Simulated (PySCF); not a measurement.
# Unknowns

[PySCF: GFN2-xTB structure; GIAO PBE0/pcSseg-1 shieldings; non-relativistic Hamiltonian; fast rotation and ring inversion assumed for equivalent nuclei; in vacuum; a single conformation]

Referencing at the same level of theory: TMS for 1H (31.72 ppm), 13C (186.93 ppm). Splittings of carbon signals by F and P are missing where no couplings were computed. Where no couplings were computed, multiplicities follow the n + 1 count of equivalent neighbours, and m marks all less simple cases (inequivalent or close neighbours, rings, F or P nearby). Shifts are as computed. Against solution values, carbons near 30 ppm lie about +3 ppm off and those near 130 ppm about +5 ppm. Of 1211 compounds with measured shifts, 218 miss one by over three times the rms of a fit or turn the order of signals round; such compounds aren't used in these exercises.

(1) C7H12P2. 1H NMR (300 MHz, computed): δ 3.95 (m, 2H), 1.76 (t, 1H), 1.63 (m, 9H). 13C{1H} NMR (computed): δ 84.9 (C), 80.7 (CH), 45.8 (C), 35.7 (CH3), 27.4 (CH2). Identify the compound.

(2) C5H7O3PSi. 1H NMR (400 MHz, computed): δ 7.94 (m, 1H), 4.59 (s, 3H), 4.23 (s, 3H). 13C{1H} NMR (computed): δ 195.5 (C), 168.6 (C), 164.9 (C), 148.8 (CH), 50.6 (CH3). What is it?

(3) C8H7F3. 1H NMR (300 MHz, computed): δ 7.52 (d, 1H), 7.27 (d, 1H), 5.26 (m, 1H), 5.16 (m, 1H), 2.16 (s, 3H). 13C{1H} NMR (computed): δ 158.5 (CH), 155.4 (CH), 155.0 (C), 148.7 (C), 134.4 (C), 117.6 (C), 104.5 (CH2), 14.3 (CH3). Identify the compound.

Results:

(1) SMILES C#CC/P=P/C(C)(C)C. 5 carbon signals for 7 carbons: some carbons are equivalent by symmetry or fast rotation. Carbon types of the structure: 2 × C, 1 × CH, 1 × CH2, 3 × CH3, which accounts for all hydrogens. δC 84.9: alkyne carbon; sp carbons lie upfield of alkene carbons because the cylindrical π system leaves one tensor component strongly shielded. δC 80.7: terminal alkyne carbon; sp carbons lie upfield of alkene carbons because the cylindrical π system leaves one tensor component strongly shielded. δC 35.7: methyl carbon; saturated and bonded to C and H only. δH 1.76: hydrogen on a terminal alkyne carbon; it lies on the axis of the triple bond, in its shielding cone.

The shifts were computed for this structure.

(2) `C1(C(OC)=O)=PC=C([SiH3])O1`. 5 carbon signals for 5 carbons: no two carbons are equivalent. Carbon types of the structure: 3 × C, 1 × CH, 1 × CH3, leaving 3 H on heteroatoms. δC 195.5, 168.6: substituted aromatic carbon next to the ring oxygen. δC 164.9: ester carbonyl carbon; it is a carbonyl in resonance with an O or N lone pair, the region of acids, esters and amides. δC 148.8: aromatic CH. δC 50.6: methyl carbon bonded to O; deshielded by the electronegative neighbour.

This is the structure that produced the data.

(3) `InChI=1S/C8H7F3/c1-5-3-4-7(5)6(2)8(9,10)11/h3-4H,1H2,2H3/b7-6+`. The formula gives 4 degrees of unsaturation (1 ring in the answer). 8 carbon signals for 8 carbons: no two carbons are equivalent. Carbon types of the structure: 4 × C, 2 × CH, 1 × CH2, 1 × CH3, which accounts for all hydrogens. δC 158.5, 155.4: alkene CH; an sp2 carbon of a C=C bond. δC 155.0, 148.7, 117.6: fully substituted alkene carbon; an sp2 carbon of a C=C bond. δC 134.4: CF3 carbon; 3 electronegative neighbours deshield it. δC 104.5: terminal =CH2 carbon; as expected for a trigonal carbon in a double bond.

This is the structure that produced the data.

Run times: 3 timed runs behind this (PBE0/pcSseg-1 NMR shielding; inputs of 17 to 21 atoms) took 37 to 77 s of wall time each, on one thread of Arm Neoverse V1 (where recorded). Some hosts were shared with other jobs.
